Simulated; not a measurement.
Harmonic frequencies (cm⁻¹) at PBE0-D4/def2-TZVP from the program: 86, 102, 119, 160, 218, 395, 439, 498, 511, 603, 668, 682, 784, 858, 915, 932, 937, 1156, 2203, 2216, 2231, 2235, 2589, 2685.

Which molecule is it?
A. `[SiH3][SiH2]BCl`
B. `[SiH3]B[SiH2]Cl`
C. `B[SiH]([SiH3])Cl`
D. `B[SiH2][SiH2]Cl`

C.

Wall-clock times of runs on species here: PBE0-D4/def2-TZVP vibrational analysis (4 runs), 3.1 to 5.2 min each. They ran on 2 threads of various Arm Neoverse and Intel Xeon processors. Shared hosts; development build.
